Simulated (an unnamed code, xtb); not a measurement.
# Two structures of CFSTe−

We compare I, a singlet given by its coordinates, with II, `FC(=S)[Te-]`, a singlet. Both are isolated ions in the gas phase, relaxed with r2SCAN-D4/def2-SVPD.

I (Å):

```xyz
4

C     0.0000    0.0000   -1.1619
F     0.0000    0.0000    3.0899
S     0.0000    0.0000   -2.7579
Te    0.0000    0.0000    0.8299
```

Close contacts (Å): C1–S3 1.60, C1–Te4 1.99, F2–Te4 2.26.

II (Å):

```csv
atom,x (Å),y (Å),z (Å)
C,-2.0902,-0.2382,0.0858
F,-2.4228,0.6321,-0.9298
S,-1.0705,-1.4715,-0.3314
Te,-2.9885,0.2662,1.8854
```

Runs give these differences E(II) − E(I): GFN2-xTB +30.7 kJ/mol; HF/STO-3G −643.5 kJ/mol (at GFN2-xTB geometries); r2SCAN-D4/def2-SVPD//GFN2-xTB −40.0 kJ/mol.

Question: Estimate which is lower in electronic energy at CCSD(T)/def2-SVPD + ΔMP2/def2-TZVPPD, and by roughly how much.

Answer: The CCSD(T)/def2-SVPD + ΔMP2/def2-TZVPPD calculation puts structure II lower, by 36.5 kJ/mol.

Level by level:

| level | geometry | E(II) − E(I) (kJ/mol) | departure from the last row (kJ/mol) | job, with rough time for the two |
| --- | --- | --- | --- | --- |
| GFN2-xTB | GFN2-xTB | +30.7 | +67.2 | optimisation |
| HF/STO-3G | GFN2-xTB | −643.5 | −607.0 | single point, 8.5 s |
| r2SCAN-D4/def2-SVPD//GFN2-xTB | GFN2-xTB | −40.0 | −3.5 | single point, 20 s |
| r2SCAN-D4/def2-SVPD | r2SCAN-D4/def2-SVPD | −36.3 | +0.2 | optimisation, 3.4 min |
| HF/def2-SVPD | r2SCAN-D4/def2-SVPD | −116.3 | −79.8 | part of the CCSD(T) run |
| MP2/def2-SVPD | r2SCAN-D4/def2-SVPD | −7.5 | +29.0 | part of the CCSD(T) run |
| CCSD(T)/def2-SVPD | r2SCAN-D4/def2-SVPD | −28.0 | +8.5 | single point |
| CCSD(T)/def2-SVPD + ΔMP2/def2-TZVPPD | r2SCAN-D4/def2-SVPD | −36.5 |  | single point, 2.3 min |

GFN2-xTB puts the two in the other order. The largest departure from CCSD(T)/def2-SVPD + ΔMP2/def2-TZVPPD is that of HF/STO-3G, 607.0 kJ/mol. The last row adds to CCSD(T) the change of the MP2 difference between the two basis sets, here −8.5 kJ/mol.

With harmonic frequencies from r2SCAN-D4/def2-SVPD (ideal gas, rigid rotor, one conformer each, 298.15 K, 1 atm): on the last row, ΔE + ΔZPE = −32.1 kJ/mol. A mode under 50 cm⁻¹ makes harmonic enthalpies and free energies unreliable, so none is given.

The T1 diagnostic of structure I is large, so the coupled-cluster value is less sure. The correlated steps freeze 11 core orbitals; the filled d shell of Te is correlated, in a basis made for valence electrons. Atoms past krypton carry core potentials in the def2 sets, other sets are all-electron and non-relativistic, and no spin–orbit term is included. Codes used: unnamed code, xtb 6.7.1; the last row on 1 thread of Intel(R) Xeon(R) Processor @ 2.50GHz (Skylake/Cascade Lake) on a shared host.
